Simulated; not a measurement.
Reactions of CH$_{3}$BFNS, SMILES `BN=C(F)S`.

Gas-phase electronic energies from the program, PBE0-D4/def2-TZVP geometries. CCSD(T)/CBS adds triple-zeta CCSD(T) − MP2 to the extrapolated MP2 energy (def2 sets, frozen cores). This one scheme is used for every species. Double bonds are as drawn, so ΔE can hold a change between cis and trans. Functionals use def2-TZVPP. B3LYP here is the variant with VWN-RPA as its local correlation; programs differ in this. def2 core potentials past Kr. For Br, In outer-core shells are correlated without core-valence functions, which leaves a few kJ/mol of doubt a bond. Scalar relativity is left out up to krypton. Each species was taken in one conformer, which may not be the lowest.

```tsv
reaction	B3LYP-D4 (eV)	CCSD(T)/CBS(def2) (eV)
`B/N=C(/F)S` + `[SiH3][InH2]` → `B[SiH2][InH2]` + `N=C(F)S`	1.29	1.06
`B/N=C(/F)S` + `N=CO` → `BN=CO` + `N=C(F)S`	0.08	0.07
`B/N=C(/F)S` + `CB(N)N` → `BNB(C)N` + `N=C(F)S`	-0.11	-0.23
`B/N=C(/F)S` + `N[SiH2]CO` → `BN[SiH2]CO` + `N=C(F)S`	-0.13	-0.24
`B/N=C(/F)S` + `OC[SiH2]Br` → `BOC[SiH2]Br` + `N=C(F)S`	-0.29	-0.38
```

Largest T1 diagnostic: 0.015, for `BN=CO`.

Wall-clock times of runs on species here (6 to 13 atoms): PBE0-D4/def2-TZVPP single point (12 runs), 0.85 to 4.5 s each; PBE0-D4/def2-TZVP vibrational analysis (10 runs), 23 s to 3.1 min each. They ran on 2 to 4 threads of various AMD EPYC and Arm Neoverse processors (where recorded). Some hosts were shared, and the program was a development build.
